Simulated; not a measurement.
These are the eigenvalues of the occupied orbitals of an atom or ion with whole-number occupations (eV). Method: Dirac Kohn-Sham, AM05, spin-unpolarised, spherical densities, point nucleus; computed with a radial shooting solver on a logarithmic mesh with Libxc functionals.

orbital  eigenvalue
1s1/2     -142529.7
2s1/2     -27548.42
2p1/2     -26621.23
2p3/2     -20771.98
3s1/2     -7175.844
3p1/2     -6757.370
3p3/2     -5380.155
3d3/2     -4745.530
3d5/2     -4481.287
4s1/2     -1955.458
4p1/2     -1763.152
4p3/2     -1388.936
4d3/2     -1091.954
4d5/2     -1025.640
4f5/2     -633.9985
4f7/2     -615.5679
5s1/2     -494.5553
5p1/2     -415.3287
5p3/2     -317.5000
5d3/2     -202.9669
5d5/2     -188.3815
6s1/2     -112.8405
6p1/2      -87.8124
6p3/2      -69.8748
5f5/2      -61.3153
5f7/2      -58.9950
7p1/2      -30.5532
7p3/2      -26.9735

Which element is it, and in what charge state? The configuration may be excited. Open shells, if any, are shared by 2j + 1.

Answer. Z = 100, fermium, charge +4: Fm4+ in [Rn] 5f9 7p1. The list shows which subshells hold electrons but not how many an open one holds; the 1s level, -5237.9 hartree, gives Z - s = 102.4 by -(Z - s)^2/2, which with screening and relativity narrows Z to a few neighbours, and the depths of the outer levels then fix element, charge and occupations together.

The calculation behind this took 0.34 s on one thread (processor not recorded).
